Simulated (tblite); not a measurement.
C₇H₁₃BN₂.
Numbering: `[CH3:1][C:2]#[C:3][C@@H:4]1[CH2:5][C@H:6]1[N:7]([CH3:8])[BH:9][NH2:10]` (hydrogens: H11, H12, H13 on C1; H14 on C4; H15, H16 on C5; H17 on C6; H18, H19, H20 on C8; H21 on B9; H22, H23 on N10)

Computed with GFN2-xTB (tblite), gas phase: L-BFGS steps from a force-field or distance-geometry start until the largest atomic force falls under 0.01 eV/Å.

Step 60: E = -780.0190 eV
```
atom  x, y, z in Å  |  force x, y, z in eV/Å
C1     -3.4972    1.8100    2.0669    0.119  -0.005  -0.021
C2     -2.2362    1.4480    1.4579    0.125   0.072  -0.123
C3     -1.1784    1.2956    0.9099   -0.076  -0.154  -0.013
C4      0.0206    0.9924    0.1892   -0.030   0.285  -0.048
C5     -0.0409    0.9438   -1.3198    0.048  -0.236   0.007
C6      0.1232   -0.3264   -0.5235   -0.121  -0.020   0.244
N7      1.3091   -1.1186   -0.5945   -0.095   0.068  -0.298
C8      1.3127   -1.8357   -1.8564    0.000  -0.124  -0.063
B9      2.1993   -1.4486    0.4508   -0.183   0.150   0.004
N10     2.1920   -0.8268    1.7037   -0.033   0.097   0.030
H11    -3.9963    2.5248    1.4119   -0.108   0.013   0.116
H12    -4.1301    0.9346    2.2001   -0.005  -0.027  -0.024
H13    -3.3111    2.2633    3.0388   -0.081   0.063   0.034
H14     0.9052    1.4572    0.5971    0.176  -0.074   0.065
H15    -0.9918    1.1295   -1.8031    0.152  -0.010   0.005
H16     0.8334    1.2911   -1.8498   -0.081   0.113  -0.032
H17    -0.7891   -0.9246   -0.4573    0.006  -0.065   0.011
H18     1.1014   -1.1437   -2.6824    0.107  -0.126   0.086
H19     2.2690   -2.3269   -2.0269    0.018   0.135   0.059
H20     0.5399   -2.6191   -1.8662   -0.023   0.093  -0.006
H21     2.9899   -2.2846    0.2770    0.140  -0.219  -0.123
H22     2.7237   -1.1933    2.4720    0.041   0.150  -0.023
H23     1.6469   -0.0152    1.9352   -0.098  -0.179   0.110
```

Step 61: E = -780.0323 eV
```
atom  x, y, z in Å  |  force x, y, z in eV/Å
C1     -3.4881    1.8083    2.0639    0.081  -0.015  -0.034
C2     -2.2252    1.4356    1.4640    0.064   0.118  -0.088
C3     -1.1677    1.2905    0.9145   -0.064  -0.103  -0.021
C4      0.0295    0.9964    0.1893   -0.025   0.160  -0.012
C5     -0.0391    0.9409   -1.3183    0.040  -0.203   0.019
C6      0.1232   -0.3284   -0.5156   -0.134   0.008   0.094
N7      1.3060   -1.1223   -0.5958   -0.019   0.124  -0.176
C8      1.3048   -1.8418   -1.8551    0.010  -0.046  -0.023
B9      2.2107   -1.4269    0.4447   -0.042  -0.057  -0.052
N10     2.1762   -0.8275    1.7098   -0.131   0.201  -0.021
H11    -3.9770    2.5224    1.3973   -0.088  -0.018   0.162
H12    -4.1282    0.9361    2.1938    0.018   0.013  -0.014
H13    -3.3087    2.2674    3.0359   -0.085   0.035  -0.015
H14     0.9161    1.4562    0.6009    0.153  -0.082   0.024
H15    -0.9921    1.1298   -1.7971    0.148  -0.018   0.014
H16     0.8301    1.2933   -1.8552   -0.085   0.061  -0.005
H17    -0.7903   -0.9287   -0.4548    0.040   0.002   0.047
H18     1.0987   -1.1520   -2.6813    0.085  -0.065   0.023
H19     2.2567   -2.3374   -2.0269    0.045   0.087   0.070
H20     0.5231   -2.6115   -1.8578   -0.057  -0.004  -0.025
H21     3.0337   -2.2416    0.2449   -0.027  -0.020  -0.020
H22     2.7114   -1.1902    2.4769    0.052   0.149  -0.012
H23     1.5916   -0.0416    1.9524    0.022  -0.329   0.064
```

Problem. Estimate the geometry and energy of step 62. (The exact step hangs on the optimiser's Hessian estimate; all steps are aligned on step 61, rigid shifts and turns removed.)

Solution. E = -780.0428 eV, largest force 0.241 eV/Å
```
atom  x, y, z in Å  |  force x, y, z in eV/Å
C1     -3.4825    1.8082    2.0616   -0.003  -0.023   0.004
C2     -2.2209    1.4372    1.4606   -0.107   0.152   0.022
C3     -1.1677    1.2817    0.9102    0.098  -0.008  -0.067
C4      0.0329    1.0055    0.1871    0.016  -0.051   0.035
C5     -0.0374    0.9344   -1.3181    0.015  -0.066   0.006
C6      0.1218   -0.3287   -0.5060   -0.063   0.029  -0.105
N7      1.3050   -1.1187   -0.5993    0.005   0.151  -0.012
C8      1.3042   -1.8441   -1.8535   -0.012   0.054   0.032
B9      2.2070   -1.4190    0.4428    0.070  -0.194  -0.124
N10     2.1729   -0.8276    1.7097    0.017   0.012  -0.045
H11    -3.9752    2.5214    1.3975   -0.077  -0.006   0.137
H12    -4.1236    0.9350    2.1880    0.037   0.029   0.003
H13    -3.3098    2.2700    3.0351   -0.061  -0.005  -0.052
H14     0.9221    1.4568    0.6076    0.073  -0.083  -0.031
H15    -0.9903    1.1237   -1.7943    0.090  -0.010   0.002
H16     0.8242    1.3015   -1.8590   -0.067  -0.025   0.013
H17    -0.7895   -0.9345   -0.4517    0.046   0.060   0.086
H18     1.1028   -1.1578   -2.6787    0.042   0.015  -0.079
H19     2.2570   -2.3337   -2.0234    0.075   0.006   0.077
H20     0.5176   -2.6045   -1.8498   -0.075  -0.104  -0.052
H21     3.0301   -2.2338    0.2313   -0.028   0.018   0.027
H22     2.7138   -1.1867    2.4738    0.073   0.119  -0.005
H23     1.5809   -0.0592    1.9591   -0.164  -0.067   0.128
```

The energy changes by -0.0105 eV. The first-order estimate −F·Δx gives -0.0187 eV and the mean of the old and new forces, exact on a quadratic surface, -0.0105 eV. The step makes an angle of 54° with the force vector and moves no atom by more than 0.022 Å.

The cost below is that of the whole relaxation. Hardware: Arm Neoverse N1, one thread, on a shared host. Cost: 2.5 s wall.
